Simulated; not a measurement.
Geometry optimisation, DFT PBEsol, scalar-relativistic, plane waves, PAW.

input.yaml

```yaml
accuracy: low
crystal:
  lattice:
    - [6.36, 0.0, 0.0]
    - [-3.18, 5.507922, 0.0]
    - [0.0, 0.0, 15.15]
  atoms:
    - { symbol: Mo, position: [0.0, 0.0, 0.169967] }
    - { symbol: S, position: [0.3333333, 0.1666667, 0.2739274] }
    - { symbol: S, position: [0.3333333, 0.1666667, 0.0660066] }
    - { symbol: Mo, position: [0.0, 0.5, 0.169967] }
    - { symbol: S, position: [0.3333333, 0.6666667, 0.2739274] }
    - { symbol: S, position: [0.3333333, 0.6666667, 0.0660066] }
    - { symbol: Mo, position: [0.5, 0.0, 0.169967] }
    - { symbol: S, position: [0.8333333, 0.1666667, 0.2739274] }
    - { symbol: S, position: [0.8333333, 0.1666667, 0.0660066] }
    - { symbol: Mo, position: [0.5, 0.5, 0.169967] }
    - { symbol: S, position: [0.8333333, 0.6666667, 0.2739274] }
    - { symbol: S, position: [0.8333333, 0.6666667, 0.0660066] }
    - { symbol: Cu, position: [0.4896353, 0.0026087, 0.3841584], spin: 1.0 }
magnetization:
  spin_polarized: true
basis:
  ecutwfc: 420.0
kpoints:
  mp_grid: { grid: [2, 2, 1] }
hamiltonian:
  xc: pbesol
scf:
  occupations: { method: fermi_dirac, width: 0.02 }
  lower_state_search: "off"
relax:
  f_tol: 0.08
  max_steps: 25
  adjacent_minimum: "off"
```

Command:

```bash
$ dft run input.yaml --threads 2 --pin off --max-ram 5120MiB --backend cpu --events-out ev --progress --plain --runs-dir out
```

Question: Where does it end, and by what steps?

Answer: It converged. Limits of this set-up: coarse k mesh, slab without dipole correction, a typed lattice constant that wasn't relaxed here, low accuracy level. After 4 steps the energy has fallen by 0.399 eV; Cu13 moved furthest, 0.43 Å.

| step | energy less start (eV) | largest force component (eV/Å) | accepted |
| --- | --- | --- | --- |
| 0 | 0.0000 | 1.255 | yes |
| 1 | -0.1871 | 1.035 | yes |
| 2 | -0.3629 | 0.275 | yes |
| 3 | -0.3961 | 0.104 | yes |
| 4 | -0.3991 | 0.027 | yes |

```xyz
13
Lattice="6.3600 0.0000 0.0000 -3.1800 5.5079 0.0000 0.0000 0.0000 15.1500" Properties=species:S:1:pos:R:3
Mo -0.006 -0.003 2.597
S 1.562 0.932 4.187
S 1.591 0.915 1.058
Mo -1.599 2.757 2.597
S -0.006 3.647 4.187
S -0.006 3.681 1.058
Mo 3.174 0.001 2.598
S 4.787 0.932 4.187
S 4.757 0.915 1.058
Mo 1.588 2.757 2.597
S 3.174 3.673 4.141
S 3.174 3.673 1.055
Cu 3.174 0.001 5.399
```

Whether the end is a true minimum wasn't checked by a vibrational analysis.

Run time: 69 s on 2 threads of Arm Neoverse V1 (shared host), peak memory 1 GiB.
